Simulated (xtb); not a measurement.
xtb input (GFN1-xTB):

```bash
xtb mol.xyz --gfn 1 --sp --chrg 0 --uhf 1
```
mol.xyz:
```
17

C      2.47521776    -0.23631626     0.06143040
C      1.05306614    -0.59713455    -0.19520546
C     -0.02459892     0.27860613    -0.28011310
C      0.08370452     1.64867559    -0.14638399
C     -1.40391634    -0.31855648    -0.48791023
C     -2.10039745    -0.65111918     0.83462509
H      2.78530795    -0.54650707     1.06656011
H      3.14032873    -0.75046606    -0.63839414
H      2.66154092     0.83303317    -0.02380404
H      0.84184722    -1.65585460    -0.30766686
H      1.02597564     2.14045666     0.04585499
H     -0.78920879     2.28158767    -0.23130163
H     -2.01967107     0.38160622    -1.05696133
H     -1.32018617    -1.22485896    -1.09238580
H     -2.21877182     0.24539964     1.44596320
H     -1.51552122    -1.37036840     1.41132989
H     -3.09009557    -1.07895998     0.66214914
```

Output:

```
           -------------------------------------------------
          |                Calculation Setup                |
           -------------------------------------------------

           -------------------------------------------------
          |                 G F N 1 - x T B                 |
           -------------------------------------------------

        Reference                      10.1021/acs.jctc.7b00118
      * Hamiltonian:
        H0-scaling (s, p, d)           1.850000    2.250000    2.000000
        zeta-weighting                 0.000000
      * Dispersion:
        s8                             2.400000
        a1                             0.630000
        a2                             5.000000
        s9                             0.000000
      * Repulsion:
        kExp                           1.500000
        rExp                           1.000000
      * Coulomb:
        alpha                          2.000000
        third order                    atomic
        anisotropic                    false
      * Halogen bond correction:
        rad-scale                      1.300000
        damping                        0.440000

          ...................................................
          :                      SETUP                      :
          :.................................................:
          :  # basis functions                  46          :
          :  # atomic orbitals                  46          :
          :  # shells                           34          :
          :  # electrons                        35          :
          :  # halogen bonds                     0          :
          :  max. iterations                   250          :
          :  Hamiltonian                  GFN1-xTB          :
          :  restarted?                      false          :
          :  GBSA solvation                  false          :
          :  PC potential                    false          :
          :  electronic temp.          300.0000000     K    :
          :  accuracy                    1.0000000          :
          :  -> integral cutoff          0.2500000E+02      :
          :  -> integral neglect         0.1000000E-07      :
          :  -> SCF convergence          0.1000000E-05 Eh   :
          :  -> wf. convergence          0.2000000E-04 e    :
          :  Broyden damping             0.4000000          :
          :  net charge                          0          :
          :  unpaired electrons                  1          :
          ...................................................

 iter      E             dE          RMSdq      gap      omega  full diag
   1    -18.8024772 -0.188025E+02  0.827E+00    4.11       0.0  T
   2    -18.8301230 -0.276457E-01  0.501E+00    3.86       1.0  T
   3    -18.8264469  0.367606E-02  0.842E-01    4.00       1.0  T
   4    -18.8325136 -0.606672E-02  0.218E-01    3.94       1.0  T
   5    -18.8329117 -0.398051E-03  0.508E-02    3.92       1.0  T
   6    -18.8329499 -0.382017E-04  0.381E-03    3.92       6.4  T
   7    -18.8329500 -0.126928E-06  0.704E-04    3.92      34.4  T
   8    -18.8329500 -0.314937E-08  0.165E-04    3.92     147.1  T
   9    -18.8329500 -0.100897E-09  0.344E-05    3.92     704.3  T

   *** convergence criteria satisfied after 9 iterations ***

         #    Occupation            Energy/Eh            Energy/eV
      -------------------------------------------------------------
         1        2.0000           -0.6549693             -17.8226
       ...           ...                  ...                  ...
        12        2.0000           -0.5099935             -13.8776
        13        2.0000           -0.4992686             -13.5858
        14        2.0000           -0.4830469             -13.1444
        15        2.0000           -0.4718971             -12.8410
        16        2.0000           -0.4638805             -12.6228
        17        2.0000           -0.4441917             -12.0871
        18        1.0000           -0.3465619              -9.4304 (HOMO)
        19                         -0.2023788              -5.5070 (LUMO)
        20                         -0.1344316              -3.6581
        21                         -0.1218815              -3.3166
        22                         -0.1098024              -2.9879
        23                         -0.1067589              -2.9051
       ...                                ...                  ...
        46                          0.5500116              14.9666
      -------------------------------------------------------------
                  HL-Gap            0.1441831 Eh            3.9234 eV
             Fermi-level           -0.3349236 Eh           -9.1137 eV

 SCC (total)                   0 d,  0 h,  0 min,  0.014 sec
 SCC setup                      ...        0 min,  0.000 sec (  0.751%)
 Dispersion                     ...        0 min,  0.000 sec (  0.475%)
 classical contributions        ...        0 min,  0.000 sec (  0.232%)
 integral evaluation            ...        0 min,  0.003 sec ( 25.439%)
 iterations                     ...        0 min,  0.003 sec ( 22.108%)
 molecular gradient             ...        0 min,  0.007 sec ( 49.353%)
 printout                       ...        0 min,  0.000 sec (  1.535%)

         :::::::::::::::::::::::::::::::::::::::::::::::::::::
         ::                     SUMMARY                     ::
         :::::::::::::::::::::::::::::::::::::::::::::::::::::
         :: total energy             -18.548608138865 Eh    ::
         :: gradient norm              0.013138096669 Eh/a0 ::
         :: HOMO-LUMO gap              3.923422960582 eV    ::
         ::.................................................::
         :: SCC energy               -18.832950012102 Eh    ::
         :: -> electrostatic           0.000681356981 Eh    ::
         :: repulsion energy           0.290566423650 Eh    ::
         :: dispersion energy         -0.006224550413 Eh    ::
         :: halogen bond corr.         0.000000000000 Eh    ::
         :: add. restraining           0.000000000000 Eh    ::
         :: total charge              -0.000000000000 e     ::
         :::::::::::::::::::::::::::::::::::::::::::::::::::::

           -------------------------------------------------
          |                Property Printout                |
           -------------------------------------------------

    * Orbital Energies and Occupations

         #    Occupation            Energy/Eh            Energy/eV
      -------------------------------------------------------------
         1        2.0000           -0.6549693             -17.8226
       ...           ...                  ...                  ...
         6        2.0000           -0.5691039             -15.4861
         7        2.0000           -0.5582208             -15.1900
         8        2.0000           -0.5464728             -14.8703
         9        2.0000           -0.5313260             -14.4581
        10        2.0000           -0.5247153             -14.2782
        11        2.0000           -0.5156631             -14.0319
        12        2.0000           -0.5099935             -13.8776
        13        2.0000           -0.4992686             -13.5858
        14        2.0000           -0.4830469             -13.1444
        15        2.0000           -0.4718971             -12.8410
        16        2.0000           -0.4638805             -12.6228
        17        2.0000           -0.4441917             -12.0871
        18        1.0000           -0.3465619              -9.4304 (HOMO)
        19                         -0.2023788              -5.5070 (LUMO)
        20                         -0.1344316              -3.6581
        21                         -0.1218815              -3.3166
        22                         -0.1098024              -2.9879
        23                         -0.1067589              -2.9051
        24                         -0.0862833              -2.3479
        25                         -0.0784138              -2.1337
        26                         -0.0647366              -1.7616
        27                         -0.0537651              -1.4630
        28                         -0.0495859              -1.3493
        29                         -0.0372162              -1.0127
       ...                                ...                  ...
        46                          0.5500116              14.9666
      -------------------------------------------------------------
                  HL-Gap            0.1441831 Eh            3.9234 eV
             Fermi-level           -0.3349236 Eh           -9.1137 eV

  Mulliken/CM5 charges         n(s)   n(p)   n(d)
     1C    -0.07490 -0.22105   1.002  3.073  0.000
     2C    -0.04843 -0.10985   1.076  2.972  0.000
     3C     0.01294 -0.00747   1.081  2.906  0.000
     4C    -0.10435 -0.20491   1.054  3.050  0.000
     5C    -0.04375 -0.15068   1.028  3.016  0.000
     6C    -0.07981 -0.22973   1.007  3.073  0.000
     7H     0.04114  0.09199   0.959  0.000  0.000
     8H     0.03669  0.08781   0.963  0.000  0.000
     9H     0.03492  0.08791   0.965  0.000  0.000
    10H     0.02586  0.08246   0.974  0.000  0.000
    11H     0.03191  0.08589   0.968  0.000  0.000
    12H     0.03070  0.08426   0.969  0.000  0.000
    13H     0.02778  0.08349   0.972  0.000  0.000
    14H     0.02573  0.08144   0.974  0.000  0.000
    15H     0.02838  0.08034   0.972  0.000  0.000
    16H     0.02698  0.07891   0.973  0.000  0.000
    17H     0.02823  0.07918   0.972  0.000  0.000

Wiberg/Mayer (AO) data.
largest (>0.10) Wiberg bond orders for each atom

 ---------------------------------------------------------------------------
     #   Z sym  total        # sym  WBO       # sym  WBO       # sym  WBO
 ---------------------------------------------------------------------------
     1   6 C    3.997 --     2 C    1.057     9 H    0.980     8 H    0.969
                             7 H    0.958
     2   6 C    3.761 --     3 C    1.432     1 C    1.057    10 H    0.975
                             4 C    0.226
     3   6 C    3.990 --     4 C    1.516     2 C    1.432     5 C    0.999
     4   6 C    3.776 --     3 C    1.516    12 H    0.983    11 H    0.977
                             2 C    0.226
     5   6 C    3.998 --     6 C    1.005     3 C    0.999    13 H    0.977
                            14 H    0.977
     6   6 C    3.997 --     5 C    1.005    16 H    0.988    15 H    0.988
                            17 H    0.988
     7   1 H    1.007 --     1 C    0.958
     8   1 H    1.007 --     1 C    0.969
     9   1 H    1.006 --     1 C    0.980
    10   1 H    1.003 --     2 C    0.975
    11   1 H    1.005 --     4 C    0.977
    12   1 H    1.004 --     4 C    0.983
    13   1 H    1.007 --     5 C    0.977
    14   1 H    1.008 --     5 C    0.977
    15   1 H    1.007 --     6 C    0.988
    16   1 H    1.007 --     6 C    0.988
    17   1 H    1.005 --     6 C    0.988
 ---------------------------------------------------------------------------

Topologies differ in total number of bonds
Writing topology from bond orders to xtbtopo.mol

 dipole moment from electron density (au)
     X       Y       Z
   0.1164  -0.1608   0.0419  total (Debye):    0.516

           -------------------------------------------------
          | TOTAL ENERGY              -18.548608138865 Eh   |
          | GRADIENT NORM               0.013138096669 Eh/α |
          | HOMO-LUMO GAP               3.923422960582 eV   |
           -------------------------------------------------

------------------------------------------------------------------------
------------------------------------------------------------------------
 total:
Note: The following floating-point exceptions are signalling: IEEE_DENORMAL
normal termination of xtb
 SCF:
```
